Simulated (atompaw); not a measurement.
Building the PAW (atompaw) potential for praseodymium (Pr) (LDA (PW92), scalar-relativistic).

atompaw 4.2.0.5 input, output lines left out:

```
Pr 59
LDA-PW scalarrelativistic loggrid 2001 logderivrange -5 5 251
6 6 5 4 0 0
6 1 0
5 2 1
4 3 2
0 0 0
c
c
c
c
v
v
c
c
c
v
v
c
c
v
c
2
3.00 2.40 2.25 2.90
n
n
y
0.8
n
bloechl besselshape
bessel
```

(1) Estimate the cutoffs (Ry, on a coarse ladder) from which the occupation-weighted sum of valence levels, in a spherical-Bessel basis at the reference potential, stays within 10 and 1 mRy of its value at 400 Ry.

(2) What does a ghost test show?

(3) Is the overlap operator S = 1 + Σ q|β⟩⟨β| positive definite (Bessel basis up to 400 Ry)?

Answers

(1) 15 Ry and 18 Ry.

(2) No extra level below or beside the all-electron valence levels (s, p, d, f tested).

(3) Yes: its lowest eigenvalue is 0.43 (s channel).

Cost: the atompaw run behind this took 17 s on one thread (processor not recorded).
